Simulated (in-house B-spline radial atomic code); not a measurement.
Whole-atom quantities along the 83-electron series, configuration [Xe] 4f14 5d10 5f3 6s2. Computed with a radial B-spline atomic code at the basis-set limit: non-relativistic Hartree-Fock, average of the configuration, point nuclei.

For ions that NIST doesn't list, the configuration is carried over from the isoelectronic series.

This level leaves out relativity, spin-orbit splitting included, which matters for heavy ions.

```tsv
ion	Z	E/Z² (Eh)	Σ<r²> (bohr²)	n(0)/Z³ (bohr⁻³)	Lamb diamagnetic shielding (ppm)	repulsion over attraction
Cf15+	98	-3.098	20.664	0.72347	12629.7	0.14659
Es16+	99	-3.1088	19.708	0.72374	12788.7	0.14565
Fm17+	100	-3.1194	18.827	0.724	12947.7	0.1447
Md18+	101	-3.1299	18.013	0.72427	13106.7	0.14375
No19+	102	-3.1402	17.258	0.72453	13265.5	0.14281
Lr20+	103	-3.1504	16.556	0.72478	13424.3	0.14187
Rf21+	104	-3.1605	15.901	0.72504	13583.1	0.14094
Db22+	105	-3.1704	15.289	0.72528	13741.8	0.14001
Sg23+	106	-3.1801	14.715	0.72553	13900.5	0.13909
Bh24+	107	-3.1897	14.176	0.72577	14059.1	0.13817
Hs25+	108	-3.1992	13.669	0.72601	14217.7	0.13726
Mt26+	109	-3.2086	13.192	0.72625	14376.3	0.13636
Ds27+	110	-3.2178	12.741	0.72648	14534.8	0.13546
Rg28+	111	-3.2269	12.315	0.72671	14693.3	0.13457
Cn29+	112	-3.2359	11.911	0.72693	14851.8	0.13369
Fl31+	114	-3.2535	11.166	0.72737	15168.7	0.13194
Mc32+	115	-3.2621	10.821	0.72759	15327.1	0.13109
Lv33+	116	-3.2706	10.493	0.7278	15485.5	0.13023
Ts34+	117	-3.279	10.18	0.72801	15643.9	0.12939
Og35+	118	-3.2873	9.8826	0.72822	15802.2	0.12855
```

Question: With what power of Z does the column «Σ<r²> (bohr²)» change over this range?

Answer: A fit of the logarithm of its size against log Z from Z = 98 to 118 has slope -3.94. Unscreened non-relativistic hydrogenic orbitals would give -2.

Cost: 20 timed runs behind this took 0.08 to 0.14 s of wall time each (median 0.13 s), on one thread (processor not recorded).
